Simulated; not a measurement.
A nudged elastic band was laid between two geometries of CH$_{4}$Al$_{2}$S (8 atoms, charge 0, multiplicity 1).

Computed with RKS B3LYP-D4/def2-SVP.

- movable images: 5
- climbing image: yes
- spring: 5.0 eV/Å²
- optimiser: quadratic models (default)
- start path: through a guess of the saddle point
- force threshold: 0.05 eV/Å
- iteration limit: 60
- end points: relaxed

First end point:

```xyz
8
Properties=species:S:1:pos:R:3
C -0.673 0.942 -0.313
Al 1.172 0.529 0.344
Al 0.310 -1.853 0.272
S -1.480 -0.746 -0.419
H -0.721 1.409 -1.312
H -1.280 1.571 0.361
H 2.333 1.582 0.643
H 0.340 -3.433 0.425
```

Last end point:

```xyz
8
Properties=species:S:1:pos:R:3
C -0.993 1.276 -0.204
Al 0.022 0.799 1.454
Al 1.074 -1.373 0.168
S -0.962 -0.550 -0.490
H -0.446 1.840 -0.973
H -2.044 1.592 -0.171
H 2.395 -0.704 -0.405
H 0.953 -2.880 0.621
```

**Question.** Which bonds break or form, and what moves?

**Answer.** Bonds broken: Al2–H7. Bonds formed: Al3–H7.

**Question.** Give the energies along the band, and the barrier.

**Answer.** The forces met the threshold. The highest image is number 2 of 0 to 6, 43.3 kcal/mol above the first end and 40.5 kcal/mol above the last; the last end lies 2.8 kcal/mol above the first. Neighbouring images differ by up to 1.8 eV, so the band resolves the path poorly. A vibrational analysis at the climbing image gives one clearly imaginary mode, 783i cm⁻¹: a first-order saddle point. The orbitals stay closed-shell, which can raise the energy where a bond breaks towards radicals; this wasn't checked here.

```
image  path coordinate (Å)  energy (kcal/mol)  Al2–H7 (Å)  Al3–H7 (Å)
    0                 0.00                0.0        1.60        4.00
    1                 1.51                2.1        1.57        3.62
    2                 3.03               43.3        1.58        2.40
    3                 3.85               17.9        2.00        1.72
    4                 4.68                5.6        2.73        1.59
    5                 5.51                3.7        3.07        1.59
    6                 6.34                2.8        3.37        1.59
```

**Question.** What is the geometry of the highest image?

**Answer.** 
```xyz
8
Properties=species:S:1:pos:R:3
C -0.806 1.140 -0.436
Al 0.788 0.990 0.677
Al 0.843 -1.597 -0.276
S -1.129 -0.448 0.535
H -0.810 0.986 -1.519
H -1.539 1.902 -0.141
H 2.089 0.105 0.861
H 0.564 -3.078 0.299
```

The run took 5 min on 2 threads of Arm Neoverse V1 (shared host), peak memory 0.18 GiB.
